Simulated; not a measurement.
The lanthanum ion La4+, configuration [Kr] 4d10 5s2 5p3 4f2 (not the ground configuration).

Method: scalar-relativistic Kohn-Sham, BLYP, spin-polarised, spherical densities, point nucleus; open shells are filled with parallel spins first (spin-orbit coupling, left out, can overturn this in heavy ions); computed with a radial shooting solver on a logarithmic mesh with Libxc functionals.

Energy parts (eV):
part                      energy
total                 -231015.41
kinetic                244382.44
electron-nucleus      -557558.40
Hartree                 87693.51
exchange-correlation    -5532.97

Orbitals (lengths in bohr, moments of r in powers of bohr; r(max) is where P^2 peaks):
1s up: occ. 1; eigenvalue (eV) -38788.72; <1/r> 62.02; r(max) 0.01608; <r^2> 0.0008536
1s down: occ. 1; eigenvalue (eV) -38788.53; <1/r> 62.02; r(max) 0.01608; <r^2> 0.0008536
2s up: occ. 1; eigenvalue (eV) -6198.809; <1/r> 14.28; r(max) 0.09093; <r^2> 0.01362
2s down: occ. 1; eigenvalue (eV) -6198.716; <1/r> 14.28; r(max) 0.09093; <r^2> 0.01362
2p up: occ. 3; eigenvalue (eV) -5559.269; <1/r> 13.55; r(max) 0.07311; <r^2> 0.01084
2p down: occ. 3; eigenvalue (eV) -5559.112; <1/r> 13.55; r(max) 0.07311; <r^2> 0.01084
3s up: occ. 1; eigenvalue (eV) -1346.013; <1/r> 5.171; r(max) 0.2603; <r^2> 0.09291
3s down: occ. 1; eigenvalue (eV) -1345.474; <1/r> 5.173; r(max) 0.2603; <r^2> 0.09286
3p up: occ. 3; eigenvalue (eV) -1141.807; <1/r> 4.902; r(max) 0.2547; <r^2> 0.09294
3p down: occ. 3; eigenvalue (eV) -1141.248; <1/r> 4.903; r(max) 0.2547; <r^2> 0.09288
3d up: occ. 5; eigenvalue (eV) -848.4464; <1/r> 4.649; r(max) 0.2099; <r^2> 0.07965
3d down: occ. 5; eigenvalue (eV) -847.9757; <1/r> 4.651; r(max) 0.2099; <r^2> 0.07958
4s up: occ. 1; eigenvalue (eV) -294.0171; <1/r> 2.142; r(max) 0.6089; <r^2> 0.4869
4s down: occ. 1; eigenvalue (eV) -292.4062; <1/r> 2.143; r(max) 0.6090; <r^2> 0.4863
4p up: occ. 3; eigenvalue (eV) -227.9586; <1/r> 1.972; r(max) 0.6366; <r^2> 0.5533
4p down: occ. 3; eigenvalue (eV) -226.3101; <1/r> 1.973; r(max) 0.6366; <r^2> 0.5518
4d up: occ. 5; eigenvalue (eV) -132.5974; <1/r> 1.702; r(max) 0.6751; <r^2> 0.7034
4d down: occ. 5; eigenvalue (eV) -130.7951; <1/r> 1.707; r(max) 0.6747; <r^2> 0.6973
5s up: occ. 1; eigenvalue (eV) -72.2987; <1/r> 0.8516; r(max) 1.419; <r^2> 2.676
5s down: occ. 1; eigenvalue (eV) -68.7865; <1/r> 0.8513; r(max) 1.413; <r^2> 2.702
5p up: occ. 3; eigenvalue (eV) -55.4664; <1/r> 0.7449; r(max) 1.586; <r^2> 3.425
5p down: occ. 0; eigenvalue (eV) -52.0946; <1/r> 0.7354; r(max) 1.588; <r^2> 3.541
4f up: occ. 2; eigenvalue (eV) -35.0635; <1/r> 1.095; r(max) 0.7813; <r^2> 1.859
5d up: occ. 0; eigenvalue (eV) -33.3851; <1/r> 0.5675; r(max) 2.011; <r^2> 5.790
4f down: occ. 0; eigenvalue (eV) -32.5577; <1/r> 1.108; r(max) 0.7716; <r^2> 1.857
5d down: occ. 0; eigenvalue (eV) -30.9911; <1/r> 0.5376; r(max) 2.082; <r^2> 6.370
6s up: occ. 0; eigenvalue (eV) -28.2668; <1/r> 0.4065; r(max) 3.082; <r^2> 11.48

The highest occupied level is 4f up at -35.063 eV. The configuration is held as typed, so some empty levels lie below it. The density falls to 0.001 e/bohr^3 at r = 3.36 bohr. Spin moment in Bohr magnetons: 5.

The run behind this took 0.22 s on one thread (processor not recorded).
